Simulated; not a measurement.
Saddle point of CH$_{6}$ClFGe, singlet (CH₅FGe ([CH3][GeH2][F]) + HCl → CH₅ClGe ([CH3][GeH2][Cl]) + HF; bonds formed: Ge1–Cl7, F2–H6; bonds broken: Ge1–F2, H6–Cl7), PBE0-D4/def2-TZVP structure:

Ge1  (-0.502, 0.398, -0.469)
F2  (1.374, 1.166, -1.010)
H3  (-0.565, 0.217, -2.001)
H4  (-1.638, 1.340, -0.063)
C5  (-0.267, -1.306, 0.407)
H6  (1.480, 1.492, -0.029)
Cl7  (0.753, 1.576, 1.477)
H8  (-0.536, -1.231, 1.458)
H9  (-0.880, -2.055, -0.098)
H10  (0.781, -1.597, 0.327)
(Å)

Energies are electronic, without zero-point energy. Barriers and step energies count from the start structure reached by relaxing down the imaginary mode; all methods use the PBE0-D4 structures, on which another method's saddle can fall below an end. Basis: def2-TZVPP, with def2-QZVPP for the basis limit; cores frozen in the correlated methods. Filled d shells of the heavier atoms are correlated. The def2 sets are not built for correlating such inner shells, so the correlated values are less sure here. B3LYP uses VWN-RPA correlation. Extrapolation: Hartree–Fock as exp(−7.88 √X), correlation as X^−2.97.

```tsv
method	barrier (eV)	step energy (eV)
SPW92	0.624	-0.228
PBE-D4	?	-0.215
BLYP-D4	?	-0.133
r2SCAN-D4	0.956	-0.165
B97M-V	1.117	-0.106
PBE0-D4	0.972	-0.240
B3LYP-D4	?	-0.154
r2SCAN0-D4	1.038	-0.205
BHLYP-D4	1.217	-0.160
CAM-B3LYP-D4	1.140	-0.103
wB97X-V	1.123	-0.143
wB97M-V	1.040	-0.176
B2PLYP	1.147	-0.138
PBE-QIDH	1.093	-0.227
RPA on PBE	1.205	-0.120
HF	1.608	-0.094
MP2	1.130	-0.209
CCSD	1.282	-0.153
CCSD(T)	1.195	-0.164
```

Problem. Fill in the withheld barriers. (An estimate is asked for; the value comes from the calculation.)

Solution. The calculation gives: PBE-D4 0.837; B3LYP-D4 1.070; BLYP-D4 0.971 eV. Each is the energy of the saddle less that of the start structure, by the same method.

For comparison, the barrier by CCSD(T) at an estimated basis limit (MP2 extrapolated from triple and quadruple zeta, plus CCSD(T) − MP2 in triple zeta) is 1.158 eV.

No T1 diagnostic of these runs exceeds 0.012.

Labels in which every atom is bracketed show which atoms are joined, not bond orders.

For scale, one of the runs: CCSD(T)/def2-TZVPP, 236 basis functions, launched by `dft run in.yaml --threads 8 --pin off --events-out ev --progress --plain --max-ram 19148MiB`. Time: 22 s of wall clock on 8 CPU threads of an Intel Xeon 6975P-C; the host was shared. Peak host memory: 4.9 GiB.
